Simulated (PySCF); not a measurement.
**What settings do to a single point of [Dy(CO)2]3+**

The sound run of [Dy(CO)2]3+ (singlet in the valence; each metal's 4f electrons, 9 of them, lie in its core potential, out of spins and levels) uses PySCF 2.14.0, RKS TPSS, Dy lcecp-1-SVP with ECP55, C def2-SVP, O def2-SVP; non-relativistic Hamiltonian with scalar-relativistic core potentials where named; density fitting; no spin-orbit coupling, grid (50, 194), threshold 1e-8 Eh and 55 cycles, at the relaxed geometry:

```xyz
5

Dy    1.1948   -0.0960    0.0000
C    -0.2022    0.0163    2.1735
O    -0.7973    0.0641    3.1256
C    -0.2022    0.0163   -2.1735
O    -0.7973    0.0641   -3.1256
```

There Dy1 has a Mulliken charge of 2.36 e and the dipole about the centre of mass is 1.13 D. Each run below changes one thing and starts from free metal ions and neutral atoms unless it says otherwise; with 55 cycles, smearing, a level shift and second-order steps follow where DIIS fails, and their cycles count. Energy shifts count from the sound run. On f atoms grids over 110 angular points are at least (60, 302).

```csv
change,outcome,cycles,energy shift (eV),largest force component (eV/Å),charge on Dy1 (e),dipole about the centre of mass (D)
all coordinates × 0.94,converged,11,0.87,9.53,2.27,0.75
threshold 0.0001,converged,8,0.0004,0.03,2.36,1.11
"grid (15, 26)",converged,11,1.17,1.19,2.34,1.16
```

Task: How does the run with this change end: spin (2S) set to 3, limit 100 cycles?

Result: outcome refused.

Unsound on purpose, so not properties of the compound: grid (15, 26).

Forces carry noise of the integration grid, about 0.01 to 0.03 eV/Å.

No frequency check is given that shows the relaxed geometry to be a minimum. An lcecp potential fixes the number of 4f electrons, so in runs with it no electron can move into or out of that shell.

Run times: 5 of the runs behind this (PySCF; inputs of 5 atoms) needed 4.1 s to 1.8 min of wall time each (median 7.1 s), on 2 threads of Intel Xeon Platinum 8259CL (Skylake/Cascade Lake). The hosts were shared with other jobs.
